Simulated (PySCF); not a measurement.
diiodomethane (CH$_{2}$I$_{2}$), singlet, at a GFN2-xTB geometry (core potentials on I).

PySCF was given this input:
```python
from pyscf import gto, scf, dft

mol = gto.M(
    atom='''
I    -1.801318    0.103525    0.010569
C    -0.006413   -1.071194    0.028147
I     1.802424    0.081268   -0.015425
H    -0.003488   -1.660005    0.937825
H    -0.016669   -1.706886   -0.849356
''',
    basis='def2-svp',
    ecp={'I': 'def2-svp'},
    charge=0,
    spin=0,
    verbose=3,
)

mf = dft.RKS(mol)
mf.xc = 'wb97x'
mf.kernel()
```

Give the HOMO energy at the level WB97X/def2-SVP (PySCF).

-9.43 eV

Predict the Mulliken (on the basis functions themselves) charges in atom order from WB97X/def2-SVP.

I1 0.04, C2 -0.35, I3 0.04, H4 0.14, H5 0.14

Estimate the number of basis functions that WB97X/def2-SVP returns for this input.

76

What is the computed dipole moment (WB97X/def2-SVP)?

1.08 D
